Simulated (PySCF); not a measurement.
Species: C3H10O2Si3.
Numbering: `[CH3:1][O:2][C@@H:3]1[SiH2:4][SiH2:5][SiH2:6][C:7]1=[O:8]` (hydrogens: H9, H10, H11 on C1; H12 on C3; H13, H14 on Si4; H15, H16 on Si5; H17, H18 on Si6)

Geometry (GFN2-xTB, Å), atoms numbered from 1 in this order:
```
atom  x, y, z in Å
C1     2.0022   -0.8693    0.9531
O2     0.8280   -0.1026    0.8554
C3     0.7626    0.7105   -0.3135
Si4   -0.6578    1.9042    0.2566
Si5   -2.2051    0.1715    0.4813
Si6   -1.0626   -1.3604   -0.8565
C7     0.2534   -0.0801   -1.4622
O8     0.4798    0.1860   -2.6253
H9     1.9074   -1.4809    1.8493
H10    2.8828   -0.2227    1.0440
H11    2.1310   -1.5160    0.0783
H12    1.7104    1.2163   -0.5121
H13   -0.0811    2.6152    1.4011
H14   -0.8627    2.9031   -0.7986
H15   -3.5469    0.5609    0.0113
H16   -2.4399   -0.2464    1.8706
H17   -1.7088   -1.8982   -2.0560
H18   -0.4013   -2.4849   -0.1886
```

Mayer bond orders were computed from the PBE0/pcSseg-1 density (PySCF). The structure is a single GFN2-xTB conformer in the gas phase; no vibrational or solvent corrections.

Task: Rank these bonds by Mayer order, highest first.
A. Si5–Si6
B. C3–Si4
C. C7–C3
D. C7–O8

Result: D (1.93), C (0.94), A (0.85), B (0.79).

Task: Set the orders of all bonds between heavy atoms beside their lengths and the difference of the Hirshfeld charges at their ends.

Result: 
```json
{"bond": "C7–O8", "Mayer order": "1.929", "length (Å)": "1.214", "q(first) − q(second) (e)": "+0.287"}
{"bond": "C7–C3", "Mayer order": "0.943", "length (Å)": "1.485", "q(first) − q(second) (e)": "+0.117"}
{"bond": "C1–O2", "Mayer order": "0.906", "length (Å)": "1.406", "q(first) − q(second) (e)": "+0.074"}
{"bond": "Si4–Si5", "Mayer order": "0.862", "length (Å)": "2.334", "q(first) − q(second) (e)": "+0.096"}
{"bond": "O2–C3", "Mayer order": "0.861", "length (Å)": "1.425", "q(first) − q(second) (e)": "-0.050"}
{"bond": "Si5–Si6", "Mayer order": "0.855", "length (Å)": "2.333", "q(first) − q(second) (e)": "-0.068"}
{"bond": "Si6–C7", "Mayer order": "0.817", "length (Å)": "1.933", "q(first) − q(second) (e)": "+0.161"}
{"bond": "C3–Si4", "Mayer order": "0.787", "length (Å)": "1.941", "q(first) − q(second) (e)": "-0.306"}
```

Mayer orders depend on the basis set.

Timing: the PBE0/pcSseg-1 NMR shielding run behind this (18 atoms in its input) took 41 s on one thread of Arm Neoverse V1, with a peak memory of 0.95 GiB. The host was shared with other jobs.
